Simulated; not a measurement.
Values are calculated unless marked as measured or tabulated.
Species: Th62+. Configuration: [Ar] 3d9 7p1 (not the ground configuration).

Level of theory: Dirac Kohn-Sham, PBE, spin-unpolarised, spherical densities, point nucleus; open shells are shared between the two j in proportion to 2j + 1 (a radial shooting solver on a logarithmic mesh with Libxc functionals).

Energy parts (Ry):
total: -45948.1627
kinetic: 56895.4395
electron-nucleus: -109065.7488
Hartree: 6830.2314
exchange-correlation: -608.0848

Orbitals (lengths in bohr, moments of r in powers of bohr; r(max) is where P^2 peaks; r(90%) holds 90 % of the orbital's charge):
\begin{tabular}{lrrrrrr}
orbital & occ. & eigenvalue (Ry) & r(max) & r(90%) & <r^4> & small-component weight \\ \hline
1s1/2 & 2 & -8372.210 & 0.008433 & 0.0260 & 2.192e-07 & 1.21e-01 \\
2s1/2 & 2 & -1788.214 & 0.05008 & 0.0920 & 0.00002969 & 2.86e-02 \\
2p1/2 & 2 & -1735.353 & 0.03594 & 0.0798 & 0.00001707 & 2.87e-02 \\
2p3/2 & 4 & -1481.096 & 0.04458 & 0.0928 & 0.00003100 & 2.45e-02 \\
3s1/2 & 2 & -648.2625 & 0.1395 & 0.218 & 0.0009574 & 1.03e-02 \\
3p1/2 & 2 & -625.4467 & 0.1291 & 0.210 & 0.0008046 & 1.02e-02 \\
3p3/2 & 4 & -563.6728 & 0.1455 & 0.232 & 0.001205 & 9.04e-03 \\
3d3/2 & 3.6 & -529.3216 & 0.1115 & 0.206 & 0.0007369 & 8.86e-03 \\
3d5/2 & 5.4 & -516.3215 & 0.1159 & 0.212 & 0.0008274 & 8.57e-03 \\
7p1/2 & 0.333333 & -92.07142 & 1.113 & 1.37 & 1.663 & 1.31e-03 \\
7p3/2 & 0.666667 & -88.50394 & 1.159 & 1.42 & 1.938 & 1.26e-03 \\
\end{tabular}

The highest occupied level is 7p3/2 at -1204.2 eV. Summed over all electrons, <r^2> = 1.623 bohr^2, which gives a Langevin (diamagnetic) susceptibility term of -1.29 x 10^-6 cm^3/mol.

Time and hardware: the run behind this took 0.09 s (wall time) on one thread (processor not recorded).
